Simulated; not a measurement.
Values are calculated unless marked as measured or tabulated.
Species: the bohrium ion Bh14+. Configuration: [Rn] 5f7. Level of theory: scalar-relativistic Kohn-Sham, BLYP, spin-unpolarised, spherical densities, point nucleus (a radial shooting solver on a logarithmic mesh with Libxc functionals).

Local quantities along the radius. ELF = 1/(1 + alpha^2) is the electron localisation function; alpha = (tau - tau_W)/tau_unif compares the Pauli kinetic energy density with that of the uniform gas. tau is taken from the large components.

```
   r/bohr * ELF (the largest magnitude, 0.999, reaches the edge; | marks zero)
 0.001319 |                                                      *
 0.001773 |                                                      *
 0.002384 |                                                      *
 0.003205 |                                                      *
 0.004309 |                                                     *
 0.005793 |                                                    *
 0.007726 |                                             *
  0.01039 |                             *
  0.01397 |                  *
  0.01878 |                      *
  0.02525 |                                    *
  0.03394 |                                        *
  0.04563 |                             *
  0.06135 |                  *
  0.08249 |                                *
     0.11 |                                    *
   0.1479 |                   *
   0.1989 |                            *
   0.2674 |                                     *
   0.3595 |                   *
   0.4833 |                           *
   0.6498 |                               *
   0.8736 |                       *
    1.175 |                                *
    1.567 |                          *
    2.106 |  *
    2.832 *
```

On this mesh the ELF has minima near r = 0.014, 0.061, 0.17, 0.42, 0.87 bohr, which separate the shells, and maxima near 0.034 (0.75), 0.095 (0.69), 0.27 (0.70), 0.56 (0.63), 1.4 (0.61).

Self-consistent cycle (total energy in hartree, residual of the potential): 1: -41342.90024, 7e+01; 2: -41462.14681, 4e+01; 3: -41507.55319, 2e+00; 4: -41506.79644, 3e+00; 5: -41507.05261, 3e-01; 6: -41507.06270, 5e-02; 7: -41507.06402, 2e-03; 8: -41507.06408, 2e-04; 9: -41507.06409, 4e-06; 10: -41507.06409, 1e-06; 11: -41507.06409, 9e-07; 12: -41507.06409, 6e-07; 13: -41507.06409, 3e-08; 14: -41507.06409, 4e-09.

Timing: the run behind this took 0.26 s (wall time) on one thread of Arm Neoverse N1. The host was shared with other jobs, which can slow a run.
